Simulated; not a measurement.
Values are calculated unless marked as measured or tabulated.
Pr3+, 56 electrons, occupied as [Kr] 4d10 4f2 5s1.75 5p6 6s0.25 (fractional occupations, a model configuration). Code: a radial shooting solver on a logarithmic mesh with Libxc functionals. Model: scalar-relativistic Kohn-Sham, SOGGA, spin-polarised, spherical densities, finite nucleus; open shells are filled with parallel spins first (spin-orbit coupling, left out, can overturn this in heavy ions); Fermi nuclear charge, rms radius 4.8919 fm.

Radial electron density D(r) = 4 pi r^2 rho(r):

r (bohr),D(r) (e/bohr),spin D(r)
0.002796,15.33,0.00203
0.003255,19.10,0.00251
0.00379,23.58,0.00307
0.004377,28.53,0.00367
0.005095,34.48,0.00437
0.005931,41.10,0.00511
0.00685,47.83,0.00579
0.007975,55.15,0.00644
0.009284,62.27,0.00691
0.01072,68.35,0.00710
0.01248,73.50,0.00690
0.01453,76.78,0.00621
0.01678,77.83,0.00507
0.01954,76.75,0.00344
0.02274,73.98,0.00166
0.02627,70.84,0.000290
0.03058,68.58,-0.000186
0.0356,69.15,0.000999
0.04111,73.35,0.00397
0.04786,81.46,0.00865
0.05572,91.38,0.0135
0.06434,99.26,0.0159
0.07491,102.4,0.0141
0.0872,98.48,0.00747
0.1007,89.63,0.000139
0.1172,79.81,-0.000783
0.1365,75.30,0.0154
0.1576,78.25,0.0531
0.1835,85.45,0.118
0.2136,88.63,0.209
0.2467,81.68,0.329
0.2872,64.41,0.517
0.3344,45.30,0.797
0.3862,34.37,1.14
0.4496,33.26,1.54
0.5233,37.30,1.84
0.6044,38.35,1.99
0.7036,33.13,1.99
0.8191,24.10,1.89
0.946,16.43,1.76
1.101,11.63,1.56
1.282,9.461,1.27
1.481,8.062,0.917
1.724,6.174,0.557
2.007,3.978,0.303
2.318,2.190,0.183
2.698,0.9809,0.141
3.141,0.3955,0.122
3.627,0.1678,0.0954
4.223,0.07085,0.0580
4.916,0.02794,0.0264
5.677,0.009312,0.00917
6.609,0.002080,0.00207
7.694,0.0003062,0.000306

D(r) has 4 maxima, at r = 0.0168, 0.0743, 0.209, 0.581 bohr, and minima at 0.0323, 0.138, 0.422 bohr, inside which lie 1.96, 11.14, 29.01 electrons.

Run time: the calculation behind this took 0.25 s of wall time on one thread of Arm Neoverse V2. The host was shared with other jobs.
